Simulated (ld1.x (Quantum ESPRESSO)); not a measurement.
**PBE RRKJ dataset for einsteinium (Es), fully relativistic all-electron reference.**

ld1.x (Quantum ESPRESSO) 7.5 input, shortened:

```
&input
   title='Es', zed=99., rel=2, dft='PBE', iswitch=3,
   config='[Rn] 5f11 6d0 7s2 7p0', rel_dist='average'
 /
 &inputp
   pseudotype=2, tm=.false., lloc=2,
   nlcc=.true., rcore=0.60
 /
4
6S  1  0   2.00   0.00  1.35  1.35  0.0
6P  2  1   6.00   0.00  1.60  1.60  0.0
5F  4  3  11.00   0.00  1.30  1.30  0.0
6D  3  2   0.00   0.00  3.60  3.60  0.0
 &test
   configts(1)='5f11 6s2 6p6 6d0 7s2 7p0'
 /
```

Open shells are filled in proportion to 2j + 1 (rel_dist='average').

Occupied shells without a wave of their own: 7s. They enter only through the test configuration that unscreens the potential, and ld1.x also counts them in the model core charge.

All-electron outer shells of the reference configuration (PBE, scalar-relativistic, ld1.x):

| shell | level (eV) | outermost node (bohr) | outermost maximum (bohr) |
| --- | --- | --- | --- |
| 5p | -272.11 | 0.36 | 0.62 |
| 5d | -131.47 | 0.38 | 0.69 |
| 6s | -58.16 | 0.67 | 1.17 |
| 6p | -24.53 | 0.77 | 1.43 |
| 5f | -4.53 | 0.38 | 0.84 |
| 7s | -4.01 | 1.53 | 3.25 |
| 7p | -0.85 | 2.02 | 5.10 |
| 6d | -0.63 | 0.93 | 2.44 |

Task: Does the generator finish with these settings?

Result: No. ld1.x (Quantum ESPRESSO) 7.5 stopped with "compute_chi: n is too large": the Bessel-function wave could not be built (negative determinant in compute_phi), and the routine for χ then failed on it.

The calculation behind this lasted 0.22 s of wall time on one thread (processor not recorded).
